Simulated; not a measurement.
Po I, 84 electrons, occupied as [Hg] 6p4.

Calculated with a radial shooting solver on a logarithmic mesh with Libxc functionals: Dirac Kohn-Sham, XLYP, spin-unpolarised, spherical densities, finite nucleus; open shells are shared between the two j in proportion to 2j + 1; Fermi nuclear charge, rms radius 5.5628 fm.

Energy parts (eV):
| part | energy |
|---|---|
| total | -605253.28 |
| kinetic | 710226.59 |
| electron-nucleus | -1536349.75 |
| Hartree | 232006.94 |
| exchange-correlation | -11137.05 |

Orbitals (lengths in bohr, moments of r in powers of bohr; r(max) is where P^2 peaks):
orbital     occ.  eigenvalue (eV)       <r^4>      <r^2>    r(max)
1s1/2          2        -93048.55   3.138e-07  0.0003357  0.009479
2s1/2          2        -16779.42  0.00004449   0.005019   0.05548
2p1/2          2        -16137.82  0.00002604   0.003516   0.04040
2p3/2          4        -13680.82  0.00004324   0.004694   0.04835
3s1/2          2        -4071.428    0.001599    0.03249    0.1561
3p1/2          2        -3779.130    0.001378    0.02944    0.1452
3p3/2          4        -3227.144    0.001999    0.03572    0.1612
3d3/2          4        -2746.426    0.001300    0.02715    0.1249
3d5/2          6        -2629.845    0.001452    0.02885    0.1293
4s1/2          2        -946.2651     0.03447     0.1547    0.3501
4p1/2          2        -818.2200     0.03604     0.1562    0.3471
4p3/2          4        -681.2580     0.05126     0.1867    0.3793
4d3/2          4        -472.5426     0.05790     0.1921    0.3696
4d5/2          6        -446.9864     0.06418     0.2025    0.3793
4f5/2          6        -175.5239     0.08921     0.2162    0.3324
4f7/2          8        -169.5453     0.09426     0.2223    0.3368
5s1/2          2        -170.9290      0.7719     0.7349    0.7540
5p1/2          2        -125.7736       1.014     0.8314    0.7866
5p3/2          4         -98.5838       1.506      1.010    0.8620
5d3/2          4         -34.9017       3.883      1.534    0.9819
5d5/2          6         -31.4603       4.501      1.646     1.011
6s1/2          2         -16.6918       35.32      4.788     1.788
6p1/2    1.33333          -7.2969       95.16      7.492     2.092
6p3/2    2.66667          -4.8778       185.9      10.31     2.392

The highest occupied level is 6p3/2 at -4.878 eV. For comparison, the ionisation energy in NIST's Atomic Spectra Database is 8.418 eV (measured). In exact Kohn-Sham theory the highest level is minus the ionisation energy, but local and semilocal functionals leave it too shallow, through self-interaction and a potential that decays too fast; potentials with the right tail come closer. Summed over all electrons, <r^2> = 77.26 bohr^2, which gives a Langevin (diamagnetic) susceptibility term of -61.2 x 10^-6 cm^3/mol. The density falls to 0.001 e/bohr^3 at r = 4.76 bohr.

Beside tabulated values, note that spin-unpolarised runs miss the spin-polarisation part of the exchange energy of open shells.

Timing: the run behind this took 0.21 s of wall time on one thread (processor not recorded).
